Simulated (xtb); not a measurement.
xtb input (GFN2-xTB):

```bash
xtb mol.xyz --gfn 2 --sp --chrg -1 --uhf 0
```
mol.xyz:
```
10

C     -1.84173602     0.19127436     0.26055161
C     -0.57057875    -0.05573798    -0.20511754
O     -0.15854349    -0.51511608    -1.28792514
O      0.44048812     0.29759670     0.77448175
C      1.75683890     0.05941509     0.35600919
H     -2.68720820    -0.02857798    -0.37572306
H     -2.00547624     0.60004509     1.24728526
H      2.01880587     0.62139861    -0.54858275
H      2.40702618     0.37679533     1.17848113
H      1.94415070    -0.99921474     0.13742706
```

Output:

```
-----------------------------------------------------------
     |                   =====================                   |
     |                           x T B                           |
     |                   =====================                   |
     |                         S. Grimme                         |
     |          Mulliken Center for Theoretical Chemistry        |
     |                    University of Bonn                     |
      -----------------------------------------------------------

   xtb is free software: you can redistribute it and/or modify it under
   the terms of the GNU Lesser General Public License as published by
   the Free Software Foundation, either version 3 of the License, or
   (at your option) any later version.

   xtb is distributed in the hope that it will be useful,
   but WITHOUT ANY WARRANTY; without even the implied warranty of
   MERCHANTABILITY or FITNESS FOR A PARTICULAR PURPOSE.  See the
   GNU Lesser General Public License for more details.

   Cite this work as:
   * C. Bannwarth, E. Caldeweyher, S. Ehlert, A. Hansen, P. Pracht,
     J. Seibert, S. Spicher, S. Grimme, WIREs Comput. Mol. Sci., 2020, 11,
     e01493. DOI: 10.1002/wcms.1493

   for GFN2-xTB:
   * C. Bannwarth, S. Ehlert and S. Grimme., J. Chem. Theory Comput., 2019,
     15, 1652-1671. DOI: 10.1021/acs.jctc.8b01176
   for GFN1-xTB:
   * S. Grimme, C. Bannwarth, P. Shushkov, J. Chem. Theory Comput., 2017,
     13, 1989-2009. DOI: 10.1021/acs.jctc.7b00118
   for GFN0-xTB:
   * P. Pracht, E. Caldeweyher, S. Ehlert, S. Grimme, ChemRxiv, 2019, preprint.
     DOI: 10.26434/chemrxiv.8326202.v1
   for GFN-FF:
   * S. Spicher and S. Grimme, Angew. Chem. Int. Ed., 2020, 59, 15665-15673.
     DOI: 10.1002/anie.202004239

   for ALPB and GBSA implicit solvation:
   * S. Ehlert, M. Stahn, S. Spicher, S. Grimme, J. Chem. Theory Comput.,
     2021, 17, 4250-4261. DOI: 10.1021/acs.jctc.1c00471

   for ddCOSMO and CPCM-X implicit solvation:
   * M. Stahn, S. Ehlert, S. Grimme, J. Phys. Chem. A,
     2023, XX, XXXX-XXXX. DOI: 10.1021/acs.jpca.3c04382

   for DFT-D4:
   * E. Caldeweyher, C. Bannwarth and S. Grimme, J. Chem. Phys., 2017,
     147, 034112. DOI: 10.1063/1.4993215
   * E. Caldeweyher, S. Ehlert, A. Hansen, H. Neugebauer, S. Spicher,
     C. Bannwarth and S. Grimme, J. Chem. Phys., 2019, 150, 154122.
     DOI: 10.1063/1.5090222
   * E. Caldeweyher, J.-M. Mewes, S. Ehlert and S. Grimme, Phys. Chem. Chem. Phys.
     2020, 22, 8499-8512. DOI: 10.1039/D0CP00502A

   for sTDA-xTB:
   * S. Grimme and C. Bannwarth, J. Chem. Phys., 2016, 145, 054103.
     DOI: 10.1063/1.4959605

   in the mass-spec context:
   * V. Asgeirsson, C. Bauer and S. Grimme, Chem. Sci., 2017, 8, 4879.
[...]
         :::::::::::::::::::::::::::::::::::::::::::::::::::::
         :: total energy             -17.276262424558 Eh    ::
         :: gradient norm              0.034485820293 Eh/a0 ::
         :: HOMO-LUMO gap              4.870879601020 eV    ::
         ::.................................................::
         :: SCC energy               -17.437530522439 Eh    ::
         :: -> isotropic ES            0.193597453340 Eh    ::
         :: -> anisotropic ES          0.006648254579 Eh    ::
         :: -> anisotropic XC         -0.000201614945 Eh    ::
         :: -> dispersion             -0.005431804240 Eh    ::
         :: repulsion energy           0.161268097881 Eh    ::
         :: add. restraining           0.000000000000 Eh    ::
         :: total charge              -1.000000000000 e     ::
         :::::::::::::::::::::::::::::::::::::::::::::::::::::

           -------------------------------------------------
          |                Property Printout                |
           -------------------------------------------------

    * Orbital Energies and Occupations

         #    Occupation            Energy/Eh            Energy/eV
      -------------------------------------------------------------
         1        2.0000           -0.5001597             -13.6100
       ...           ...                  ...                  ...
         3        2.0000           -0.4385093             -11.9324
         4        2.0000           -0.3904136             -10.6237
         5        2.0000           -0.3633869              -9.8883
         6        2.0000           -0.3556610              -9.6780
         7        2.0000           -0.3391259              -9.2281
         8        2.0000           -0.3128942              -8.5143
         9        2.0000           -0.2792338              -7.5983
        10        2.0000           -0.2730171              -7.4292
        11        2.0000           -0.2453736              -6.6770
        12        2.0000           -0.2358934              -6.4190
        13        2.0000           -0.2124661              -5.7815
        14        2.0000           -0.1578224              -4.2946
        15        2.0000           -0.1065581              -2.8996 (HOMO)
        16                          0.0724434               1.9713 (LUMO)
        17                          0.2308231               6.2810
        18                          0.2997148               8.1557
        19                          0.3013532               8.2002
        20                          0.3536424               9.6231
        21                          0.3637725               9.8988
        22                          0.3934585              10.7066
        23                          0.4883255              13.2880
        24                          0.6467258              17.5983
        25                          0.8674734              23.6052
      -------------------------------------------------------------
                  HL-Gap            0.1790015 Eh            4.8709 eV
             Fermi-level           -0.0170574 Eh           -0.4642 eV

     #   Z          covCN         q      C6AA      α(0)
     1   6 C        2.834    -0.244    34.595     9.639
     2   6 C        2.698     0.284    22.186     7.709
     3   8 O        0.856    -0.633    26.948     6.960
     4   8 O        1.697    -0.397    20.774     6.154
     5   6 C        3.639     0.091    19.425     6.339
     6   1 H        0.926    -0.049     4.073     3.156
     7   1 H        0.926    -0.055     4.208     3.208
     8   1 H        0.924     0.008     2.930     2.677
     9   1 H        0.924    -0.010     3.241     2.815
    10   1 H        0.924     0.006     2.952     2.687

 Mol. C6AA /au·bohr⁶  :       1151.409858
 Mol. C8AA /au·bohr⁸  :      24424.736468
 Mol. α(0) /au        :         51.343203

Wiberg/Mayer (AO) data.
largest (>0.10) Wiberg bond orders for each atom

 ---------------------------------------------------------------------------
     #   Z sym  total        # sym  WBO       # sym  WBO       # sym  WBO
 ---------------------------------------------------------------------------
     1   6 C    3.808 --     2 C    1.565     7 H    0.981     6 H    0.979
                             3 O    0.225
     2   6 C    3.900 --     1 C    1.565     3 O    1.456     4 O    0.856
     3   8 O    1.790 --     2 C    1.456     1 C    0.225
     4   8 O    2.061 --     5 C    1.022     2 C    0.856
     5   6 C    3.978 --     4 O    1.022     9 H    0.982    10 H    0.976
                             8 H    0.976
     6   1 H    0.997 --     1 C    0.979
     7   1 H    0.997 --     1 C    0.981
     8   1 H    1.000 --     5 C    0.976
     9   1 H    0.999 --     5 C    0.982
    10   1 H    1.000 --     5 C    0.976
 ---------------------------------------------------------------------------

Topologies differ in total number of bonds
Writing topology from bond orders to xtbtopo.mol

molecular dipole:
                 x           y           z       tot (Debye)
 q only:        1.167       0.216       0.668
   full:        1.268       0.255       0.780       3.838
molecular quadrupole (traceless):
                xx          xy          yy          xz          yz          zz
 q only:       -1.163       0.273       3.694      -0.033      -3.042      -2.532
  q+dip:       -0.377       0.218       3.755      -0.104      -3.486      -3.378
   full:       -0.222       0.279       3.714       0.075      -3.529      -3.492

           -------------------------------------------------
          | TOTAL ENERGY              -17.276262424558 Eh   |
          | GRADIENT NORM               0.034485820293 Eh/α |
          | HOMO-LUMO GAP               4.870879601020 eV   |
           -------------------------------------------------

------------------------------------------------------------------------
------------------------------------------------------------------------
 total:
 SCF:
Note: The following floating-point exceptions are signalling: IEEE_UNDERFLOW_FLAG IEEE_DENORMAL
normal termination of xtb
```
